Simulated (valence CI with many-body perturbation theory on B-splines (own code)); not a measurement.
Results of a calculation; reference values are marked as such.
**Sensitivity of CI+MBPT for Pr XLVII**

Level of theory: valence CI with perturbative core correlation (CI+MBPT): three valence electrons over a frozen Dirac-Fock core [Ne], radial functions for each j: 6 s, 6 p, 5 d, 3 f, 1 g, with the one-electron correlation potential Σ1, the two-electron term Σ2, the three-electron term Σ3, Breit, model QED; selected CI, second order for the rest, scaled by the run's own slope (own B-spline code, finite nucleus).

The last digits are not significant, and no measured levels were compared; by estimate large intervals hold to a few tenths of a per cent, small ones and those within an open d or f shell to about a per cent.

The reference run has the lowest level (3s^2 3p1/2) J=1/2 and an ionisation energy of 3834.08 eV. Its largest variational space holds 2788 state functions.

Levels are named by their leading jj configuration (3d3/2^4 stands for four electrons in 3d with j = 3/2), which in mixed levels can hold well under half, so a name can repeat and another be missing. Letters in brackets count levels of one name in rising energy.

Changed runs:
A. lowest core n in screening and Σ2 1 → 2
B. lowest core n in screening and Σ2 1 → 3; core polarisation of operators on → off
C. orbitals per symmetry with explicit Σ2 and valence Breit (the others get mean screening factors) 5 → 1
D. box radius (bohr) 1.7934 → 0.46 (bad on purpose)

Excitation energies of the reference run in cm⁻¹, and shifts in cm⁻¹:

```csv
Level,Reference,A,B,C
(3s 3p1/2^2) J=1/2,941056,+14,-138,+2.5
(3s^2 3p3/2) J=3/2,1007720,+3.8,-451,+9.5
(3s 3p1/2 3p3/2) J=3/2 [a],1781600,+6.8,-2154,-18
(3s 3p1/2 3p3/2) J=5/2,1885610,+17,-1272,-36
(3s 3p1/2 3p3/2) J=3/2 [b],2023150,+42,+206,-2.5
(3s 3p1/2 3p3/2) J=1/2,2088810,+71,+3399,+11
(3s^2 3d3/2) J=3/2,2412370,+42,+4935,-26
(3s^2 3d5/2) J=5/2,2572880,+31,+1812,-15
(3s 3p3/2^2) J=5/2,2902110,+19,+643,-5.9
(3p1/2^2 3p3/2) J=3/2,2969690,+60,+929,+4.3
(3s 3p1/2 3d3/2) J=3/2 [a],3082610,+36,+314,-45
(3s 3p3/2^2) J=1/2,3100630,+17,+1199,+59
Ionisation energy (eV),3834.08,+0.0047,+0.23,+0.00085
```

Run D: It gave no result. The program said: "need at least one array to concatenate".

Time and hardware: 5 timed runs behind this (1 unconverged or failed) lasted 2.9 to 7.1 s of wall time each (median 4.8 s), on one thread of AMD EPYC 9R14 (Zen 4). The hosts were shared with other jobs.
